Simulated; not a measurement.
Species: the indium ion In11+. Configuration: [Kr] 4d2. Method: Dirac Kohn-Sham, exchange-only LDA, spin-unpolarised, spherical densities, point nucleus; open shells are shared between the two j in proportion to 2j + 1; computed with a radial shooting solver on a logarithmic mesh with Libxc functionals.

Spin-orbit splittings of the eigenvalues, e(l+1/2) - e(l-1/2), with zeta = 2 splitting/(2l+1) and mean radii in bohr:

shell,occ.,splitting (eV),zeta (eV),<r> j=l-1/2,<r> j=l+1/2
2p,6,210.6,140.4,0.1085,0.1138
3p,6,38.35,25.56,0.3386,0.3496
3d,10,7.910,3.164,0.3203,0.3238
4p,6,8.194,5.463,0.8286,0.8499
4d,2,1.436,0.5742,0.9191,0.9256

The calculation behind this took 0.12 s on one thread (processor not recorded).
